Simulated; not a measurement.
Md+, 100 electrons, occupied as [Rn] 5f13 7s1 (the NIST ground configuration).

Method: scalar-relativistic Kohn-Sham, PBEsol, spin-unpolarised, spherical densities, point nucleus; computed with a radial shooting solver on a logarithmic mesh with Libxc functionals.

Energy parts (hartree):
total: -35645.5103
kinetic: 44077.1872
electron-nucleus: -92230.4049
Hartree: 13060.9168
exchange-correlation: -553.2094

Orbitals (lengths in bohr, moments of r in powers of bohr; r(max) is where P^2 peaks; r(90%) holds 90 % of the orbital's charge):
[
 {"orbital": "1s", "occ.": "2", "eigenvalue (hartree)": "-5389.421", "r(90%)": "0.0221", "<r^4>": "1.159e-07", "r(max)": "0.006743", "<r>": "0.01177"},
 {"orbital": "2s", "occ.": "2", "eigenvalue (hartree)": "-1045.835", "r(90%)": "0.0776", "<r^4>": "0.00001512", "r(max)": "0.04144", "<r>": "0.04939"},
 {"orbital": "2p", "occ.": "6", "eigenvalue (hartree)": "-834.1485", "r(90%)": "0.0779", "<r^4>": "0.00001547", "r(max)": "0.03660", "<r>": "0.04751"},
 {"orbital": "3s", "occ.": "2", "eigenvalue (hartree)": "-271.7427", "r(90%)": "0.188", "<r^4>": "0.0005328", "r(max)": "0.1182", "<r>": "0.1279"},
 {"orbital": "3p", "occ.": "6", "eigenvalue (hartree)": "-214.2989", "r(90%)": "0.202", "<r^4>": "0.0006942", "r(max)": "0.1237", "<r>": "0.1346"},
 {"orbital": "3d", "occ.": "10", "eigenvalue (hartree)": "-172.0680", "r(90%)": "0.190", "<r^4>": "0.0005442", "r(max)": "0.1016", "<r>": "0.1231"},
 {"orbital": "4s", "occ.": "2", "eigenvalue (hartree)": "-72.94443", "r(90%)": "0.392", "<r^4>": "0.01029", "r(max)": "0.2622", "<r>": "0.2744"},
 {"orbital": "4p", "occ.": "6", "eigenvalue (hartree)": "-54.28978", "r(90%)": "0.433", "<r^4>": "0.01519", "r(max)": "0.2855", "<r>": "0.3004"},
 {"orbital": "4d", "occ.": "10", "eigenvalue (hartree)": "-38.20102", "r(90%)": "0.457", "<r^4>": "0.01862", "r(max)": "0.2880", "<r>": "0.3103"},
 {"orbital": "4f", "occ.": "14", "eigenvalue (hartree)": "-22.02945", "r(90%)": "0.459", "<r^4>": "0.01867", "r(max)": "0.2457", "<r>": "0.2995"},
 {"orbital": "5s", "occ.": "2", "eigenvalue (hartree)": "-16.98725", "r(90%)": "0.782", "<r^4>": "0.1654", "r(max)": "0.5322", "<r>": "0.5550"},
 {"orbital": "5p", "occ.": "6", "eigenvalue (hartree)": "-10.98793", "r(90%)": "0.897", "<r^4>": "0.2857", "r(max)": "0.5982", "<r>": "0.6320"},
 {"orbital": "5d", "occ.": "10", "eigenvalue (hartree)": "-5.45228", "r(90%)": "1.06", "<r^4>": "0.5495", "r(max)": "0.6661", "<r>": "0.7295"},
 {"orbital": "5f", "occ.": "13", "eigenvalue (hartree)": "-0.45387", "r(90%)": "1.75", "<r^4>": "5.176", "r(max)": "0.8046", "<r>": "1.085"},
 {"orbital": "6s", "occ.": "2", "eigenvalue (hartree)": "-2.53907", "r(90%)": "1.75", "<r^4>": "4.110", "r(max)": "1.116", "<r>": "1.226"},
 {"orbital": "6p", "occ.": "6", "eigenvalue (hartree)": "-1.18662", "r(90%)": "2.31", "<r^4>": "12.35", "r(max)": "1.374", "<r>": "1.582"},
 {"orbital": "7s", "occ.": "1", "eigenvalue (hartree)": "-0.35522", "r(90%)": "5.00", "<r^4>": "267.3", "r(max)": "2.962", "<r>": "3.432"}
]

The highest occupied level is 7s at -9.666 eV. The density falls to 0.001 e/bohr^3 at r = 4.31 bohr. For comparison, the ionisation energy in NIST's Atomic Spectra Database is 12.4 eV (semi-empirical). In exact Kohn-Sham theory the highest level is minus the ionisation energy, but local and semilocal functionals leave it too shallow, through self-interaction and a potential that decays too fast; potentials with the right tail come closer. Summed over all electrons, <r^2> = 65.82 bohr^2, which gives a Langevin (diamagnetic) susceptibility term of -52.1 x 10^-6 cm^3/mol.

Beside tabulated values, note that spin-unpolarised runs miss the spin-polarisation part of the exchange energy of open shells, and scalar-relativistic runs lack spin-orbit coupling.

The run behind this took 0.23 s (wall time) on one thread (processor not recorded).
